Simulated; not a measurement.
CN, charge +1, singlet, at a GFN2-xTB geometry (a state made from the parent by changing its charge); the program with CAM-B3LYP/STO-3G.

The input:
Input:
```yaml
crystal:
  periodic: [false, false, false]
  atoms:
    - {symbol: C, position_ang: [-0.00000000, -0.00000000, -0.59337256]}
    - {symbol: N, position_ang: [0.00000000, 0.00000000, 0.50860505]}
basis:
  gaussian:
    orbitals: STO-3G
    point_charges:
      - {charge: 0.5, position_ang: [-0.3734, -3.2950, -1.3124]}
hamiltonian:
  xc: cam_b3lyp
total_charge: 1
```

Output, abridged:

```
Functional definition: CAM-B3LYP
133 factors; integrals over basis functions are off by at most 6.8e-6 eV
44 factors; integrals over basis functions are off by at most 1.4e-6 eV
mean field evaluation 1: about -2462.4742 eV, gradient 5.6e1 eV
mean field evaluation 2: about -2407.4875 eV, gradient 1.4e2 eV
mean field evaluation 4: about -2471.2958 eV, gradient 5.5e-1 eV
mean field evaluation 8: about -2471.2665 eV, gradient 1.7e-1 eV
mean field evaluation 16: about -2471.2667 eV, gradient 2.6e-6 eV
mean field -2471.26665491 eV, -90.8173744831 hartree, gradient 2.6e-6 eV, S^2 0.000000; 0 other end points of the search recorded, 0 dependent functions left out
reference -2471.26669371 eV, -90.8173759091 hartree; 6, 6 occupied and 4, 4 virtual orbitals, 133 factors
Total energy: -2471.26669371 eV, -90.8173759091 hartree
```
